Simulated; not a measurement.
C₃H₁₁AlO, charge -1, doublet, at the geometry of the source list (a state made from the parent by changing its charge; the spin is typed, not shown lowest) (a gas-phase anion, which may not be bound at this level); CAM-B3LYP/def2-SV(P).

The program was given this input:
Input:
```yaml
crystal:
  periodic: [false, false, false]
  atoms:
    - {symbol: Al, position_ang: [0.10960000, -0.11830000, -0.09920000]}
    - {symbol: C, position_ang: [1.11410000, 1.39920000, -0.95560000]}
    - {symbol: H, position_ang: [1.80290000, 1.01080000, -1.71340000]}
    - {symbol: H, position_ang: [1.74210000, 1.95750000, -0.25210000]}
    - {symbol: H, position_ang: [0.49810000, 2.14440000, -1.47530000]}
    - {symbol: C, position_ang: [1.07960000, -1.12560000, 1.33950000]}
    - {symbol: H, position_ang: [1.43320000, -0.50290000, 2.17090000]}
    - {symbol: H, position_ang: [1.97280000, -1.62070000, 0.94490000]}
    - {symbol: H, position_ang: [0.47390000, -1.92070000, 1.78840000]}
    - {symbol: C, position_ang: [-1.33550000, -1.05110000, -1.13940000]}
    - {symbol: H, position_ang: [-1.96270000, -0.38920000, -1.75070000]}
    - {symbol: H, position_ang: [-2.02020000, -1.64000000, -0.51910000]}
    - {symbol: H, position_ang: [-0.89510000, -1.76390000, -1.84420000]}
    - {symbol: O, position_ang: [-1.12560000, 0.94590000, 1.03830000]}
    - {symbol: H, position_ang: [-2.07790000, 0.97520000, 0.91980000]}
    - {symbol: H, position_ang: [-0.80930000, 1.69930000, 1.54730000]}
basis:
  gaussian:
    orbitals: def2-SV_P_.json
    fitting: {mean_field: cc-pVTZ-JKFIT}
hamiltonian:
  xc: cam_b3lyp
total_charge: -1
magnetization: {spin_polarized: true, initial_magnetization: 1}
```
The basis file holds def2-SV(P) in the JSON format of the Basis Set Exchange.

### Question
Write the output that the program gives for this input, abridged.

### Answer

```
Functional definition: CAM-B3LYP
767 factors; integrals over basis functions are off by at most 1.3e-1 eV
767 factors; integrals over basis functions are off by at most 4.4e-7 eV
mean field evaluation 1: about -11915.1295 eV, gradient 4.0e1 eV
mean field evaluation 2: about -11916.6624 eV, gradient 3.7e1 eV
mean field evaluation 4: about -11923.7973 eV, gradient 8.4e-1 eV
mean field evaluation 8: about -11923.8594 eV, gradient 1.3e-1 eV
mean field evaluation 16: about -11923.8613 eV, gradient 2.3e-4 eV
mean field -11923.86132268 eV, -438.1938213249 hartree, gradient 2.8e-5 eV, S^2 0.750964; 2 other end points of the search recorded, 0 dependent functions left out
reference -11923.86146453 eV, -438.1938265380 hartree; 26, 25 occupied and 70, 71 virtual orbitals, 767 factors
Total energy: -11923.86146453 eV, -438.1938265380 hartree
```
